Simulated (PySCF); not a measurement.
**A series of related compounds**

GIAO PBE0/pcSseg-1 with x2c-TZVPall-2c (s decontracted) on the heavy atoms, X2C, PBE0-D3(BJ)/def2-SVP geometries, gas phase, PySCF. M is the heaviest atom of each compound, L the lightest kind of atom bonded to it; the spin change is spin–orbit less spin-free X2C; one conformer each, equivalent atoms averaged; a dash stands where the basis or a missing run makes a value unusable.

Known, with spin–orbit coupling:
| compound | M | σ(M), ppm | δ(M), ppm (reference) | L | σ(L), ppm | spin change at L, ppm | size of Vzz(M), au |
| --- | --- | --- | --- | --- | --- | --- | --- |
| Zr(C5H4Cl)Cl3 | Zr | 1746 | 724 (ZrCp2Cl2) | C | 57.1 | +3.5 | 0.50 |

Q: Fill in the table for: Zr(C5H4F)Cl3.

A: 
```json
{"compound": "Zr(C5H4F)Cl3", "M": "Zr", "σ(M), ppm": "1743", "δ(M), ppm (reference)": "727 (ZrCp2Cl2)", "L": "C", "σ(L), ppm": "25.4", "spin change at L, ppm": "+0.7", "size of Vzz(M), au": "0.49"}
```

Time and hardware: 4 timed runs behind this (inputs of 14 atoms) needed 3.5 to 15 min of wall time each, on one thread of AMD EPYC 7R43 or Arm Neoverse V1. The hosts were shared with other jobs.
